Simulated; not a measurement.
The numbers below are computed, except where a source is named.
Correlation energies from several functionals, in hartree. Species: Al3+ [Ne]; F2+ [He] 2s2 2p3; Ac2+ [Rn] 7s1; Ne [Ne]; Cs4+ [Kr] 4d10 5s2 5p3. Code: a radial shooting solver on a logarithmic mesh with Libxc functionals. Model: non-relativistic Kohn-Sham, r2SCAN, spin-polarised, spherical densities, point nucleus; meta-GGA in the generalised Kohn-Sham scheme. Every spin shell is full or empty, so the densities are truly spherical. Functionals are evaluated on that one density, not self-consistently.

functional,Al3+,F2+,Ac2+,Ne,Cs4+
PW92,-0.84943,-0.48664,-9.2112,-0.74144,-5.0572
Wigner,-0.53225,-0.27778,-4.6885,-0.51522,-2.6848
Chachiyo,-0.83434,-0.47062,-9.1150,-0.72588,-4.9925
PBE,-0.38369,-0.19464,-5.4389,-0.34863,-2.8099
PBEsol,-0.45185,-0.23497,-6.0816,-0.40992,-3.1785
P86,-0.43266,-0.21465,-6.1165,-0.38671,-3.1902
OP (B88),-0.42465,-0.22075,-4.6674,-0.37835,-2.5660
TPSS,-0.38701,-0.20003,-5.4346,-0.35193,-2.8105
B95,-0.45382,-0.22214,-6.7933,-0.38887,-3.4707

Timing: 5 timed runs behind this needed 0.14 to 0.44 s of wall time each (median 0.16 s), on one thread (processor not recorded).
